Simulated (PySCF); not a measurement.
C4H5O3 (SMILES [CH2]C1COC(=O)O1), doublet, geometry from GFN2-xTB. Base run: DF-WB97X/cc-pVDZ run with PySCF.

PySCF was given this input:
```python
from pyscf import gto, scf, dft

mol = gto.M(
    atom='''
C    -2.150676    0.743504    0.151588
C    -1.059862    0.084257   -0.575047
C    -0.611038   -1.281564    0.062433
O     0.719859   -1.053799    0.455595
C     1.120418    0.184450    0.105027
O     2.200973    0.621093    0.316026
O     0.137886    0.850479   -0.515300
H    -1.923801    1.400522    0.966900
H    -3.167631    0.573783   -0.135743
H    -1.319826   -0.061935   -1.631342
H    -1.209323   -1.534382    0.942044
H    -0.642221   -2.104057   -0.656431
''',
    basis='cc-pvdz',
    charge=0,
    spin=1,
    verbose=4,
)

mf = dft.UKS(mol)
mf.xc = 'wb97x'
mf = mf.density_fit(auxbasis='def2-universal-jkfit')
mf.kernel()
```

Variants of this job, named by their change:

```json
[
 {"change": "base", "ΔE vs base (µEh)": "0.0", "grid points": "147760", "electrons on the grid": "53.00001"},
 {"change": "grids.atom_grid = (150, 974)", "ΔE vs base (µEh)": "5.2", "grid points": "960360", "electrons on the grid": "53.00000"},
 {"change": "grids.radi_method = delley", "ΔE vs base (µEh)": "1.9", "grid points": "157192", "electrons on the grid": "53.00001"},
 {"change": "grids.level = 2", "ΔE vs base (µEh)": "19.4", "grid points": "105320", "electrons on the grid": "53.00001"},
 {"change": "grids.atom_grid = (99, 590)", "ΔE vs base (µEh)": "6.6", "grid points": "384816", "electrons on the grid": "53.00000"},
 {"change": "grids.level = 7", "ΔE vs base (µEh)": "4.6", "grid points": "856976", "electrons on the grid": "53.00000"},
 {"change": "grids.atom_grid = (50, 194)", "ΔE vs base (µEh)": "-10.0", "grid points": "78688", "electrons on the grid": "52.99997"},
 {"change": "grids.radi_method = mura_knowles", "ΔE vs base (µEh)": "1.6", "grid points": "140416", "electrons on the grid": "53.00001"},
 {"change": "grids.prune = dft.gen_grid.sg1_prune", "ΔE vs base (µEh)": "123", "grid points": "66016", "electrons on the grid": "53.00024"},
 {"change": "grids.atom_grid = (30, 110)", "ΔE vs base (µEh)": "-765", "grid points": "29496", "electrons on the grid": "53.00100"},
 {"change": "grids.prune = dft.gen_grid.treutler_prune", "ΔE vs base (µEh)": "-90.1", "grid points": "128104", "electrons on the grid": "53.00001"}
]
```

Open shells are given as the SCF converged; they aren't shown to be the lowest states, and a large step between rows can be another state.
